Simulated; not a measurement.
C₂H₁₀BNSi (`CNB[SiH2]C`). Total charge 0; spin multiplicity 1. The geometry is a stationary point of PBE0-D4/def2-TZVP. It is one conformer, not always the lowest.

```xyz
15

C     2.299    1.283    0.322
N     1.033    0.616    0.109
B     0.543   -0.485    0.793
Si   -1.261   -1.252    0.326
C    -2.106   -0.319   -1.078
H     2.835    0.776    1.124
H     2.919    1.259   -0.579
H     2.156    2.329    0.608
H     0.481    1.032   -0.626
H     1.238   -0.944    1.658
H    -1.130   -2.688   -0.065
H    -2.158   -1.231    1.521
H    -1.502   -0.351   -1.990
H    -3.080   -0.753   -1.312
H    -2.266    0.730   -0.813
```

(1) What is the dipole moment at r2SCAN/def2-TZVPP? (Estimate.)

(2) And with PBE, B3LYP, ωB97M-V? (Estimate.)

(3) Give the Mulliken charges with r2SCAN, ωB97M-V, B3LYP in def2-TZVPP. (Estimate.)

Results:

(1) The program gave: 2.83 D, with components (1.17, 2.24, -1.28) D in this frame, pointing from negative to positive charge.

(2) Computed: PBE 2.88 D, B3LYP 2.75 D, ωB97M-V 2.76 D.

(3) Computed: 
```
atom  r2SCAN  ωB97M-V  B3LYP
  C1   -0.03    -0.21  -0.15
  N2   -0.17    -0.14  -0.15
  B3   -0.01    -0.08  -0.02
 Si4    0.23     0.14   0.20
  C5   -0.33    -0.49  -0.42
  H6    0.06     0.10   0.09
  H7    0.06     0.12   0.10
  H8    0.06     0.12   0.10
  H9    0.15     0.12   0.14
 H10   -0.02     0.05   0.01
 H11   -0.10    -0.05  -0.10
 H12   -0.10    -0.05  -0.10
 H13    0.07     0.12   0.10
 H14    0.07     0.12   0.10
 H15    0.07     0.12   0.09
```

B3LYP here is the variant with VWN-RPA as its local correlation; programs differ in this.

Wall-clock times of runs on this molecule (15 atoms): PBE0-D4/def2-TZVPP single point, 2.7 s; B97M-V/def2-TZVPP single point, 6.5 s; wB97M-V/def2-TZVPP single point, 9.5 s; PBE0-D4/def2-TZVP relaxation, 21 s; PBE0-D4/def2-TZVP vibrational analysis, 2.9 min. They ran on 4 threads of Intel Xeon Platinum 8581C. The hosts were shared, so the times are rough. The program was a development build.
